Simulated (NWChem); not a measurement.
```csv
,SMILES,formula,geometry optimised at
A,[Pb]([Cl])[F],"PbClF, singlet",PBE0/def2-SVP
B,C#CC([SiH3])=C,C4H6Si,B3LYP/6-31G* (spherical d)
C,F[Si]Br,"SiBrF, singlet",B3LYP/6-31G* (spherical d)
D,[OH][Mo]([NH2])(=[O])=[O],MoNH3O3,PBE0/def2-SVP
```

**Question.** Rank by dipole moment, lowest first, as NWChem gives it at MN15/def2-SVP; def2 core potentials past Kr. Flexible species stand in one conformer each, which need not be the lowest.

**Answer.** B (0.55 D), C (1.26 D), D (2.72 D), A (4.71 D)
